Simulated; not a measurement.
1-butyl-3-methylimidazolium nonaflate, `CCCCn1cc[n+](C)c1.O=S(=O)([O-])C(F)(F)C(F)(F)C(F)(F)C(F)(F)F`, relaxed as a singlet with RKS PBE-D4/def2-SVP, starting from the GFN2-xTB geometry. Force threshold 0.03 eV/Å.

Single mean-field runs in def2-SVP are fitted with def2-universal-jkfit.

Start:

```xyz
42

C     1.800    3.749    3.885
C     1.890    2.368    3.245
C     1.486    2.413    1.772
C     1.576    1.046    1.092
N     0.620    0.113    1.636
C     0.881   -0.897    2.505
C    -0.286   -1.566    2.710
N    -1.241   -0.950    1.966
C    -2.602   -1.382    1.807
C    -0.668    0.055    1.313
H     2.462    4.448    3.380
H     2.085    3.705    4.933
H     0.785    4.132    3.821
H     2.914    1.999    3.328
H     1.240    1.677    3.788
H     0.470    2.800    1.681
H     2.149    3.096    1.239
H     1.363    1.123    0.021
H     2.570    0.619    1.225
H     1.861   -1.084    2.889
H    -0.490   -2.431    3.306
H    -3.281   -0.537    1.914
H    -2.833   -2.141    2.550
H    -2.703   -1.798    0.798
H    -1.156    0.693    0.603
O    -1.470   -1.756   -0.837
S    -0.069   -1.461   -1.030
O     0.215   -0.066   -1.285
O     0.815   -2.083   -0.078
C     0.337   -2.292   -2.673
F     1.561   -1.894   -3.076
F     0.403   -3.624   -2.478
C    -0.699   -2.004   -3.759
F    -1.865   -2.591   -3.441
F    -0.326   -2.553   -4.948
C    -0.965   -0.493   -3.997
F    -1.782   -0.002   -3.052
F     0.172    0.221   -3.977
C    -1.647   -0.232   -5.377
F    -2.134    1.006   -5.421
F    -0.780   -0.355   -6.376
F    -2.657   -1.066   -5.602
```

(1) Estimate the energy that the relaxation releases and the steps that it takes.

(2) Does the start keep its bonding?

(3) Predict the relaxed structure.

Answers

(1) 0.75 eV, in 13 steps; 72 s on 2 threads of AMD EPYC 7R13 on a shared host and a share (18 GiB) of an NVIDIA H100 80GB HBM3. No frequencies were taken in this run, so the end may be a saddle point.

(2) By distances, no bond broke or formed. The bond that changes most is S27–O28, from 1.45 to 1.51 Å (atoms count from 1).

(3) 
Cartesian coordinates in Å:
```
C 1.8280 3.9950 3.6300
C 1.8705 2.5145 3.2498
C 1.5977 2.2655 1.7632
C 1.6666 0.8010 1.3343
N 0.6501 -0.0388 1.9886
C 0.8614 -0.9753 2.9785
C -0.3248 -1.6480 3.1597
N -1.2379 -1.1031 2.2770
C -2.5726 -1.6169 1.9729
C -0.6226 -0.1403 1.5660
H 2.5839 4.5785 3.0641
H 2.0287 4.1459 4.7096
H 0.8355 4.4400 3.4085
H 2.8645 2.0871 3.5126
H 1.1296 1.9528 3.8620
H 0.6059 2.6829 1.4800
H 2.3376 2.8182 1.1448
H 1.4945 0.6760 0.2432
H 2.6473 0.3523 1.5864
H 1.8354 -1.1001 3.4588
H -0.5870 -2.4700 3.8313
H -3.3266 -0.8169 2.1033
H -2.7976 -2.4493 2.6631
H -2.5574 -1.9612 0.9145
H -1.0401 0.3934 0.7045
O -1.6242 -1.7156 -0.9330
S -0.1680 -1.3999 -1.1048
O 0.1202 0.0712 -1.2748
O 0.7521 -2.1014 -0.1599
C 0.2739 -2.1378 -2.7873
F 1.5031 -1.6958 -3.1414
F 0.3224 -3.4856 -2.6484
C -0.7173 -1.8540 -3.9599
F -1.8772 -2.5046 -3.7264
F -0.1464 -2.3853 -5.0853
C -1.0405 -0.3577 -4.2661
F -1.9150 0.1080 -3.3477
F 0.0949 0.3790 -4.2343
C -1.6886 -0.1367 -5.6738
F -2.1730 1.1173 -5.7344
F -0.7847 -0.2886 -6.6524
F -2.7024 -0.9957 -5.8767
```
Bond lengths: 9 × C–F 1.34 to 1.37 Å; 7 × C–C 1.38 to 1.57 Å; 6 × C–N 1.34 to 1.47 Å; 3 × O–S 1.49 to 1.51 Å; 1 × C–S 1.89 Å; 15 × C–H 1.09 to 1.11 Å.
